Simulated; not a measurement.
Reaction (formal exchange of groups at the Si–Al bond): `[OH][AlH][SiH2][SeH]` + `C=C(F)Cl` → `Cl[SiH2][SeH]` + `C=[C](F)[AlH][OH]`

Isolated molecules relaxed with PBE0-D4/def2-TZVP; ΔE leaves out vibrations. CBS: MP2 limit from def2 TZ/QZ plus the TZ coupled-cluster correction, frozen cores. Functionals use def2-TZVPP. For Se outer-core shells are correlated without core-valence functions, which leaves a few kJ/mol of doubt a bond. Scalar relativity is left out up to krypton. One conformer a species, not always the lowest.

CCSD(T)/CBS gives -36.6 kcal/mol.

Q: Another level gave -27.7 kcal/mol. Which?
A. B2PLYP/def2-TZVPP
B. BLYP-D4/def2-TZVPP
C. revPBE-D4/def2-TZVPP
D. LDA (SPW92)/def2-TZVPP

A: D. LDA (SPW92) -27.7, BLYP-D4 -34.2, revPBE-D4 -30.4, B2PLYP -36.7 kcal/mol.

Largest T1 diagnostic among the species: 0.013.

From r2SCAN to r2SCAN0 (25 % exact exchange), in def2-TZVPP and without D4, ΔE moves by −0.9 kcal/mol. At CCSD(T), def2-SVP lies +4.3 kcal/mol from the extrapolated value and def2-TZVPP +1.2 kcal/mol.

CCSD(T)/CBS has its own doubt, a few kJ/mol and more with outer-core shells, so smaller differences from it don't rank the levels.

Wall times of runs on species here (6 to 9 atoms): revPBE-D4/def2-TZVPP single point (4 runs), 1.4 to 2.2 s each; PBE0-D4/def2-TZVP vibrational analysis (4 runs), 73 s to 2.2 min each. They ran on 2 to 4 threads of Arm Neoverse V2 or Intel Xeon Platinum 8581C (where recorded). Some hosts were shared with other jobs. The program was a development build.
